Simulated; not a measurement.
Values are calculated unless marked as measured or tabulated.
All-electron atom: Cu2+ in [Ar] 3d9 (the NIST ground configuration).

Code: a radial shooting solver on a logarithmic mesh with Libxc functionals. Model: scalar-relativistic Kohn-Sham, exchange-only PBE, spin-polarised, spherical densities, point nucleus; open shells are filled with parallel spins first.

Energy parts (eV):
total: -44966.551
kinetic: 45668.859
electron-nucleus: -107658.285
Hartree: 18806.748
exchange: -1783.873

Orbitals (lengths in bohr, moments of r in powers of bohr):
[
 {"orbital": "1s down", "occ.": "1", "eigenvalue (eV)": "-8876.892", "<1/r>": "29.16"},
 {"orbital": "1s up", "occ.": "1", "eigenvalue (eV)": "-8876.890", "<1/r>": "29.16"},
 {"orbital": "2s up", "occ.": "1", "eigenvalue (eV)": "-1087.576", "<1/r>": "6.326"},
 {"orbital": "2s down", "occ.": "1", "eigenvalue (eV)": "-1086.950", "<1/r>": "6.329"},
 {"orbital": "2p up", "occ.": "3", "eigenvalue (eV)": "-942.0944", "<1/r>": "6.209"},
 {"orbital": "2p down", "occ.": "3", "eigenvalue (eV)": "-941.6247", "<1/r>": "6.211"},
 {"orbital": "3s up", "occ.": "1", "eigenvalue (eV)": "-139.6729", "<1/r>": "2.004"},
 {"orbital": "3s down", "occ.": "1", "eigenvalue (eV)": "-138.4031", "<1/r>": "2.001"},
 {"orbital": "3p up", "occ.": "3", "eigenvalue (eV)": "-97.0384", "<1/r>": "1.853"},
 {"orbital": "3p down", "occ.": "3", "eigenvalue (eV)": "-95.7940", "<1/r>": "1.849"},
 {"orbital": "3d up", "occ.": "5", "eigenvalue (eV)": "-29.1079", "<1/r>": "1.459"},
 {"orbital": "3d down", "occ.": "4", "eigenvalue (eV)": "-27.9684", "<1/r>": "1.448"},
 {"orbital": "4s up", "occ.": "0", "eigenvalue (eV)": "-22.1197", "<1/r>": "0.5641"},
 {"orbital": "4s down", "occ.": "0", "eigenvalue (eV)": "-21.8044", "<1/r>": "0.5587"},
 {"orbital": "4p up", "occ.": "0", "eigenvalue (eV)": "-15.2412", "<1/r>": "0.4588"},
 {"orbital": "4p down", "occ.": "0", "eigenvalue (eV)": "-15.0298", "<1/r>": "0.4537"}
]

The highest occupied level is 3d down at -27.968 eV. Spin moment in Bohr magnetons: 1. For comparison, the ionisation energy in NIST's Atomic Spectra Database is 36.84 eV (measured). In exact Kohn-Sham theory the highest level is minus the ionisation energy, but local and semilocal functionals leave it too shallow, through self-interaction and a potential that decays too fast; potentials with the right tail come closer. Summed over all electrons, <r^2> = 15.78 bohr^2, which gives a Langevin (diamagnetic) susceptibility term of -12.5 x 10^-6 cm^3/mol. The density falls to 0.001 e/bohr^3 at r = 2.96 bohr.

The run behind this took 0.17 s of wall time on one thread (processor not recorded).
